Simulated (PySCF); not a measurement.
**A survey of ²⁹Si NMR shifts**

[PySCF: GFN2-xTB structure; shieldings: GIAO PBE0/pcSseg-1; fast rotation and ring inversion assumed for equivalent nuclei; relativity neglected; single conformer; isolated molecule]

Shieldings were converted by a linear fit to measured shifts: ²⁹Si: δ = 279.94 − 0.822σ (rms 8.9 ppm, 72 shifts, 25.8 ppm with the 6 outliers that the fit left out vs TMS, solution or neat liquid). A few per cent of atoms miss by over 2 rms, more outside the fitted compound classes.

**Question.** Give the ²⁹Si shifts of `O=C(O)[Si@@H]1C[SiH2][SiH2]O1`, `CCN[SiH2][C@@H](C)N(C)C`, `C#C[Si@@H](O[SiH3])O[SiH2]O`, `[SiH3]C[SiH2]O[SiH2]O[SiH3]`, `C=CO[Si@](N)(O)[SiH3]`, `CS[SiH2][C@H]1CC[SiH2]C1`.

**Answer.** 
```csv
compound,environment,δ (ppm)
[O:1]=[C:2]([OH:3])[Si@@H:4]1[CH2:5][SiH2:6][SiH2:7][O:8]1,"Si4: silicon bonded to 2 C, O, H, in a 5-membered ring",-16.5
[O:1]=[C:2]([OH:3])[Si@@H:4]1[CH2:5][SiH2:6][SiH2:7][O:8]1,"Si7: silicon bonded to O, Si, 2 H, in a 5-membered ring",-19.4
[O:1]=[C:2]([OH:3])[Si@@H:4]1[CH2:5][SiH2:6][SiH2:7][O:8]1,"Si6: silicon bonded to C, Si, 2 H, in a 5-membered ring",-70.3
CCN[SiH2][C@@H](C)N(C)C,"silicon bonded to C, N, 2 H",-40.0
[CH:1]#[C:2][Si@@H:3]([O:4][SiH3:5])[O:6][SiH2:7][OH:8],"Si7: silicon bonded to 2 O, 2 H",-39.7
[CH:1]#[C:2][Si@@H:3]([O:4][SiH3:5])[O:6][SiH2:7][OH:8],"Si5: silicon bonded to O, 3 H",-42.3
[CH:1]#[C:2][Si@@H:3]([O:4][SiH3:5])[O:6][SiH2:7][OH:8],"Si3: silicon bonded to C, 2 O, H",-63.8
[SiH3:1][CH2:2][SiH2:3][O:4][SiH2:5][O:6][SiH3:7],"Si3: silicon bonded to C, O, 2 H",-27.5
[SiH3:1][CH2:2][SiH2:3][O:4][SiH2:5][O:6][SiH3:7],"Si7: silicon bonded to O, 3 H",-43.5
[SiH3:1][CH2:2][SiH2:3][O:4][SiH2:5][O:6][SiH3:7],"Si5: silicon bonded to 2 O, 2 H",-44.5
[SiH3:1][CH2:2][SiH2:3][O:4][SiH2:5][O:6][SiH3:7],"Si1: silicon bonded to C, 3 H",-69.7
[CH2:1]=[CH:2][O:3][Si@:4]([NH2:5])([OH:6])[SiH3:7],"Si4: silicon bonded to N, 2 O, Si",-29.8
[CH2:1]=[CH:2][O:3][Si@:4]([NH2:5])([OH:6])[SiH3:7],"Si7: silicon bonded to Si, 3 H",-110.3
[CH3:1][S:2][SiH2:3][C@H:4]1[CH2:5][CH2:6][SiH2:7][CH2:8]1,"Si3: silicon bonded to C, S, 2 H",-16.1
[CH3:1][S:2][SiH2:3][C@H:4]1[CH2:5][CH2:6][SiH2:7][CH2:8]1,"Si7: silicon bonded to 2 C, 2 H, in a 5-membered ring",-33.9
```

Run times: 6 timed runs behind this (PBE0/pcSseg-1 NMR shielding; inputs of 16 to 27 atoms) took 32 s to 2.2 min of wall time each (median 53 s), on one thread of various Arm Neoverse and Intel Xeon processors. The hosts were shared with other jobs, which can slow a run.
